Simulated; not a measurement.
One arrangement of a pair

The pair of CO2 (SMILES O=C=O, atoms 1–3) and C2H6Se (SMILES C[Se]C, atoms 4–12), both closed shells, in one local arrangement (a lower one may exist), relaxed at PBE0-D4/def2-TZVP:

O1  (-0.998, 0.440, -2.186)
C2  (0.049, 0.502, -2.679)
O3  (1.074, 0.572, -3.207)
C4  (-0.074, -1.593, 0.632)
Se5  (1.220, -0.153, 0.504)
C6  (0.059, 1.257, 1.158)
H7  (-0.379, -1.735, 1.668)
H8  (0.415, -2.498, 0.274)
H9  (-0.939, -1.374, 0.006)
H10  (-0.813, 1.353, 0.511)
H11  (-0.248, 1.048, 2.182)
H12  (0.633, 2.182, 1.136)
(Å)

Program: an electronic-structure code. Basis: def2-TZVPPD, with def2-QZVPPD for the basis limit. Cores are frozen in the correlated methods. Filled d shells of the heavier atoms are correlated. The def2 sets are not built for correlating such inner shells, so the correlated values are less sure here. B3LYP uses VWN-RPA correlation. Extrapolation: Hartree–Fock as exp(−7.88 √X), correlation as X^−2.97. Interaction energies count from these two fragments, frozen as in the pair, with the counterpoise correction; negative means bound.

(1) What is the interaction energy by CCSD(T) at an estimated basis limit (MP2 extrapolated from triple and quadruple zeta, plus CCSD(T) − MP2 in triple zeta)? (To be estimated.)

T1 diagnostic: at most 0.018.

Results:

(1) By the calculation: -12.3 kJ/mol. Hartree–Fock alone gives 0.0 kJ/mol at the basis limit, so without correlation the pair would not bind at this distance. It counts from the two fragments frozen as in the pair.

The same quantity by other methods in triple zeta, and each one's difference from that estimate:
```
   method  E_int (kJ/mol)  difference
   PBE-D4           -13.1        -0.8
revPBE-D4           -11.0         1.3
  BLYP-D4           -12.0         0.3
r2SCAN-D4           -12.4        -0.2
   B97M-V           -12.1         0.2
  PBE0-D4           -12.6        -0.4
 B3LYP-D4           -12.6        -0.4
 HSE06-D4           -12.5        -0.2
  wB97X-V           -12.3         0.0
  wB97M-V           -12.4        -0.1
   B2PLYP            -6.2         6.1
       HF             0.1        12.3
      MP2           -11.2         1.1
     CCSD            -8.5         3.8
  CCSD(T)           -10.3         2.0
```
Differences are method less estimate.

Basis-set superposition shift (counterpoise-corrected less uncorrected): CCSD(T) 3.6; MP2 3.6; HF 0.3; PBE0-D4 0.4; wB97M-V 0.4 kJ/mol.

For scale, one of the runs: CCSD(T)/def2-TZVPPD, 350 basis functions (an equivalent command: `dft run in.yaml --threads 2 --backend cuda`). Time: 15 s of wall clock on 2 CPU threads and a share of one NVIDIA H100; the host was shared. Peak host memory: 0.86 GiB.
